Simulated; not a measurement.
`OC1[SiH2]N[SiH2]1`. The species carries charge 0 and has multiplicity 1.

Cartesian coordinates in Å:
```
O 1.656 -0.540 -1.218
C 0.866 -0.482 -0.040
Si -0.950 -0.999 -0.298
N -1.434 0.523 0.375
Si 0.152 1.194 0.540
H 2.490 -0.094 -1.051
H 1.317 -1.049 0.787
H -1.421 -2.179 0.481
H -1.307 -1.217 -1.726
H -2.340 0.892 0.601
H 0.488 2.319 -0.379
H 0.484 1.632 1.928
```

(1) What are the harmonic wavenumbers in cm⁻¹ at PBE0-D4/def2-TZVP (finite differences of forces, unscaled)? (Best estimate.)

(2) Is this a minimum?

(3) Give the ideal-gas thermochemistry at 298.15 K and 1 bar (rigid rotor, harmonic oscillator; point group C1, symmetry number 1).

(4) Rotational constants (cm⁻¹)?

Answers

(1) The program gave: 75, 238, 246, 274, 449, 456, 528, 558, 665, 674, 681, 704, 747, 795, 838, 946, 975, 992, 1006, 1079, 1100, 1238, 1356, 2185, 2191, 2197, 2214, 3014, 3680, 3855.

(2) Yes, all 30 modes are real.

(3) Zero-point energy 215.1 kJ/mol; H(298) − E = 235.8 kJ/mol; entropy 339.8 J/(mol·K), of which translation 166.9, rotation 112.5, vibration 60.4; G(298) − E = 134.5 kJ/mol. Modes under 100 cm⁻¹ are hindered rotations or soft bends, so the harmonic entropy is rough.

(4) 0.133, 0.111, 0.0666.

Wall times of runs on this molecule (12 atoms): PBE0-D4/def2-TZVP relaxation, 41 s; PBE0-D4/def2-TZVP vibrational analysis, 3.2 min. They ran on 4 threads of Arm Neoverse V2. The hosts were shared, and the program was a development build.
